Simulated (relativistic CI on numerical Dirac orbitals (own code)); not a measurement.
The 6d ions of charge 5+

Computed by Dirac-Coulomb-Breit CI, orbitals from a KLI potential per configuration, model QED, unscaled Slater integrals (own radial code, finite nucleus).

Each species is treated in one configuration, given outside its closed core, with all valence electrons in the open shell. Radial values are for the open shell of highest l, unscaled and averaged over j; ζ includes the Breit term. Labels give the leading LS character, summed over repeated terms.

```tsv
Ion	Configuration	Its lowest level	LS weight (%)	g_J	g√(J(J+1))	Next level	E (cm⁻¹)	ζ (cm⁻¹)
Sg⁵⁺	6d	²D3/2	100	0.799	1.55	²D5/2	14693	5863
Bh⁵⁺	6d²	³F2	85	0.723	1.77	³F3	14307	6690
Hs⁵⁺	6d³	⁴F3/2	71	0.556	1.08	⁴F5/2	12169	7570
Mt⁵⁺	6d⁴	J = 0 (mixed)	48		0.00	⁵D1	12597	8502
Ds⁵⁺	6d⁵	⁶S5/2	51	1.710	5.06	J = 5/2 (mixed)	16808	9487
Rg⁵⁺	6d⁶	⁵D4	56	1.353	6.05	J = 2 (mixed)	7187.9	10530
Cn⁵⁺	6d⁷	⁴F9/2	71	1.262	6.28	J = 3/2 (mixed)	12364	11620
```

Cost: 7 timed runs behind this took 0.19 to 0.21 s of wall time each (median 0.2 s), on one thread (processor not recorded).
